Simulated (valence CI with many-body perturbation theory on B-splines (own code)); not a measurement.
# E1 transitions of Fm⁹²⁺

Calculated by configuration interaction combined with many-body perturbation theory (CI+MBPT): six valence electrons over a frozen Dirac-Fock core [He], a basis of 9 s, 9 p, 8 d, 6 f, 3 g, 1 h functions for each j, with the one-electron correlation potential Σ1, the two-electron term Σ2, the three-electron term Σ3, Breit, model QED; selected CI, second order for the rest, scaled by the run's own slope (own B-spline code, finite nucleus).

The last digits are not significant, and no measured levels were compared; by estimate large intervals hold to a few tenths of a per cent, small ones and those within an open d or f shell to about a per cent. Among the levels kept, up to 2400 cm⁻¹ of a level comes from second order outside the variational space, and about a tenth of that is noise between levels of different J, which matters for small intervals.

Lines 101 to 150 of 213 in falling wavelength, among levels below 182880 × 10³ cm⁻¹, chosen from the strongest by gf and those to the six lowest levels. Wavelengths and rates use the calculated energies. Electric multipoles are in the length gauge with retardation, E1 and E2 with the static RPA response of the core. Weak lines are less certain than strong ones. Lines between different terms over intervals too small for the method are left out, as are lines whose strength nearly cancels. The highest levels of a list are the least certain.

Levels are named by their leading jj configuration (3d3/2^4 stands for four electrons in 3d with j = 3/2), which in mixed levels can hold well under half, so a name can repeat and another be missing. Letters in brackets count levels of one name in rising energy.

```
λ vac (nm)                               Upper                           Lower   A (s⁻¹)  S (a.u.) with core polarisation  S without
    0.1856            (2s 2p1/2^2 2p3/2^3) J=2      (2s^2 2p1/2^2 2p3/2^2) J=2  2.34e+14                         3.70e-03   3.70e-03
    0.1848              (2s 2p1/2 2p3/2^4) J=0        (2s^2 2p1/2 2p3/2^3) J=1  4.71e+14                         1.47e-03   1.47e-03
    0.1846            (2s 2p1/2^2 2p3/2^3) J=1      (2s^2 2p1/2^2 2p3/2^2) J=0  1.54e+14                         1.43e-03   1.43e-03
    0.1840               (2p1/2^2 2p3/2^4) J=0        (2s 2p1/2^2 2p3/2^3) J=1  9.45e+14                         2.91e-03   2.91e-03
    0.1840              (2s 2p1/2 2p3/2^4) J=1        (2s^2 2p1/2 2p3/2^3) J=2  4.06e+14                         3.74e-03   3.75e-03
    0.1839     (2s 2p1/2^2 2p3/2^2 3s) J=1 [a]     (2s^2 2p1/2^2 2p3/2 3s) J=1  3.78e+13                         3.48e-04   3.48e-04
    0.1836              (2s 2p1/2 2p3/2^4) J=1        (2s^2 2p1/2 2p3/2^3) J=1  7.84e+13                         7.18e-04   7.19e-04
    0.1836     (2s 2p1/2^2 2p3/2^2 3s) J=1 [b]     (2s^2 2p1/2^2 2p3/2 3s) J=1  4.14e+14                         3.79e-03   3.79e-03
    0.1835  (2s 2p1/2^2 2p3/2^2 3p1/2) J=1 [a]  (2s^2 2p1/2^2 2p3/2 3p1/2) J=1  2.07e+13                         1.89e-04   1.89e-04
    0.1835     (2s 2p1/2^2 2p3/2^2 3s) J=1 [a]     (2s^2 2p1/2^2 2p3/2 3s) J=2  2.16e+14                         1.98e-03   1.98e-03
    0.1835  (2s 2p1/2^2 2p3/2^2 3p1/2) J=1 [a]  (2s^2 2p1/2^2 2p3/2 3p1/2) J=2  2.35e+14                         2.15e-03   2.15e-03
    0.1835  (2s 2p1/2^2 2p3/2^2 3p1/2) J=1 [b]  (2s^2 2p1/2^2 2p3/2 3p1/2) J=1  4.27e+14                         3.90e-03   3.90e-03
    0.1834  (2s 2p1/2^2 2p3/2^2 3p1/2) J=2 [b]  (2s^2 2p1/2^2 2p3/2 3p1/2) J=1  4.77e+13                         7.27e-04   7.28e-04
    0.1834  (2s 2p1/2^2 2p3/2^2 3p1/2) J=1 [b]  (2s^2 2p1/2^2 2p3/2 3p1/2) J=2  6.20e+13                         5.67e-04   5.67e-04
    0.1834      (2s 2p1/2^2 2p3/2^2 3p1/2) J=0  (2s^2 2p1/2^2 2p3/2 3p1/2) J=1  2.48e+14                         7.57e-04   7.57e-04
    0.1834  (2s 2p1/2^2 2p3/2^2 3p1/2) J=2 [b]  (2s^2 2p1/2^2 2p3/2 3p1/2) J=2  4.38e+14                         6.67e-03   6.67e-03
    0.1832     (2s 2p1/2^2 2p3/2^2 3s) J=1 [b]     (2s^2 2p1/2^2 2p3/2 3s) J=2  7.94e+13                         7.23e-04   7.23e-04
    0.1832     (2s 2p1/2^2 2p3/2^2 3s) J=2 [b]     (2s^2 2p1/2^2 2p3/2 3s) J=1  6.62e+13                         1.00e-03   1.01e-03
    0.1828     (2s 2p1/2^2 2p3/2^2 3s) J=2 [b]     (2s^2 2p1/2^2 2p3/2 3s) J=2  3.96e+14                         5.96e-03   5.97e-03
    0.1822         (2s 2p1/2^2 2p3/2^2 3s) J=0     (2s^2 2p1/2^2 2p3/2 3s) J=1  2.37e+14                         7.08e-04   7.09e-04
    0.1820            (2s 2p1/2^2 2p3/2^3) J=1      (2s^2 2p1/2^2 2p3/2^2) J=2  4.13e+14                         3.69e-03   3.69e-03
    0.1394      (2s^2 2p1/2^2 2p3/2 3p1/2) J=2        (2s 2p1/2^2 2p3/2^3) J=1  2.17e+10                         1.45e-07   1.45e-07
    0.1394      (2s^2 2p1/2^2 2p3/2 3p1/2) J=1        (2s 2p1/2^2 2p3/2^3) J=1  1.18e+10                         4.73e-08   4.73e-08
    0.1373      (2s^2 2p1/2^2 2p3/2 3p1/2) J=2        (2s 2p1/2^2 2p3/2^3) J=2  1.11e+09                         7.12e-09   7.13e-09
    0.1373      (2s^2 2p1/2^2 2p3/2 3p1/2) J=1        (2s 2p1/2^2 2p3/2^3) J=2  3.57e+10                         1.37e-07   1.37e-07
    0.1308         (2s^2 2p1/2^2 2p3/2 3s) J=2        (2s^2 2p1/2 2p3/2^3) J=2  3.77e+09                         2.08e-08   2.08e-08
    0.1306         (2s^2 2p1/2^2 2p3/2 3s) J=1        (2s^2 2p1/2 2p3/2^3) J=2  1.20e+09                         3.96e-09   3.97e-09
    0.1306         (2s^2 2p1/2^2 2p3/2 3s) J=2        (2s^2 2p1/2 2p3/2^3) J=1  4.81e+08                         2.65e-09   2.65e-09
    0.1304         (2s^2 2p1/2^2 2p3/2 3s) J=1        (2s^2 2p1/2 2p3/2^3) J=1  6.68e+09                         2.19e-08   2.19e-08
    0.1166      (2s^2 2p1/2^2 2p3/2 3p3/2) J=1        (2s 2p1/2^2 2p3/2^3) J=1  4.13e+09                         9.70e-09   9.71e-09
    0.1161      (2s^2 2p1/2^2 2p3/2 3p3/2) J=2        (2s 2p1/2^2 2p3/2^3) J=1  9.55e+08                         3.69e-09   3.69e-09
    0.1157      (2s^2 2p1/2^2 2p3/2 3p3/2) J=0        (2s 2p1/2^2 2p3/2^3) J=1  3.17e+11                         2.42e-07   2.42e-07
    0.1152      (2s^2 2p1/2^2 2p3/2 3p3/2) J=3        (2s 2p1/2^2 2p3/2^3) J=2  3.69e+10                         1.95e-07   1.95e-07
    0.1152      (2s^2 2p1/2^2 2p3/2 3p3/2) J=1        (2s 2p1/2^2 2p3/2^3) J=2  1.18e+11                         2.66e-07   2.66e-07
    0.1147      (2s^2 2p1/2^2 2p3/2 3p3/2) J=2        (2s 2p1/2^2 2p3/2^3) J=2  4.97e+10                         1.85e-07   1.85e-07
    0.1070      (2s^2 2p1/2^2 2p3/2 3d3/2) J=2        (2s^2 2p1/2 2p3/2^3) J=2  6.63e+09                         2.00e-08   2.00e-08
    0.1069      (2s^2 2p1/2^2 2p3/2 3d3/2) J=3        (2s^2 2p1/2 2p3/2^3) J=2  1.22e+09                         5.13e-09   5.13e-09
    0.1068      (2s^2 2p1/2^2 2p3/2 3d3/2) J=2        (2s^2 2p1/2 2p3/2^3) J=1  3.43e+10                         1.03e-07   1.03e-07
    0.1068      (2s^2 2p1/2^2 2p3/2 3d3/2) J=1        (2s^2 2p1/2 2p3/2^3) J=2  2.86e+10                         5.16e-08   5.16e-08
    0.1067      (2s^2 2p1/2^2 2p3/2 3d3/2) J=1        (2s^2 2p1/2 2p3/2^3) J=1  1.59e+09                         2.86e-09   2.87e-09
    0.1066      (2s^2 2p1/2^2 2p3/2 3d3/2) J=0        (2s^2 2p1/2 2p3/2^3) J=1  1.64e+10                         9.77e-09   9.78e-09
    0.1034      (2s^2 2p1/2^2 2p3/2 3d5/2) J=2        (2s^2 2p1/2 2p3/2^3) J=2  2.28e+09                         6.24e-09   6.26e-09
    0.1033      (2s^2 2p1/2^2 2p3/2 3d5/2) J=2        (2s^2 2p1/2 2p3/2^3) J=1  3.34e+08                         9.08e-10   9.01e-10
    0.1033      (2s^2 2p1/2^2 2p3/2 3d5/2) J=3        (2s^2 2p1/2 2p3/2^3) J=2  2.76e+09                         1.05e-08   1.05e-08
    0.1031      (2s^2 2p1/2^2 2p3/2 3d5/2) J=1        (2s^2 2p1/2 2p3/2^3) J=2  2.16e+09                         3.51e-09   3.52e-09
    0.1030      (2s^2 2p1/2^2 2p3/2 3d5/2) J=1        (2s^2 2p1/2 2p3/2^3) J=1  4.79e+09                         7.74e-09   7.73e-09
   0.09787              (2s 2p1/2 2p3/2^4) J=1      (2s^2 2p1/2^2 2p3/2^2) J=0  2.46e+09                         3.41e-09   3.40e-09
   0.09712              (2s 2p1/2 2p3/2^4) J=1      (2s^2 2p1/2^2 2p3/2^2) J=2  3.65e+11                         4.94e-07   4.95e-07
   0.08327  (2s^2 2p1/2 2p3/2^2 3p1/2) J=1 [a]        (2s 2p1/2^2 2p3/2^3) J=1  3.56e+11                         3.04e-07   3.04e-07
   0.08324  (2s^2 2p1/2 2p3/2^2 3p1/2) J=2 [a]        (2s 2p1/2^2 2p3/2^3) J=1  1.36e+10                         1.93e-08   1.93e-08
```

Cost: the calculation behind this needed 4.7 min on one thread of Intel Xeon at 2.3 GHz. The host was shared with other jobs.
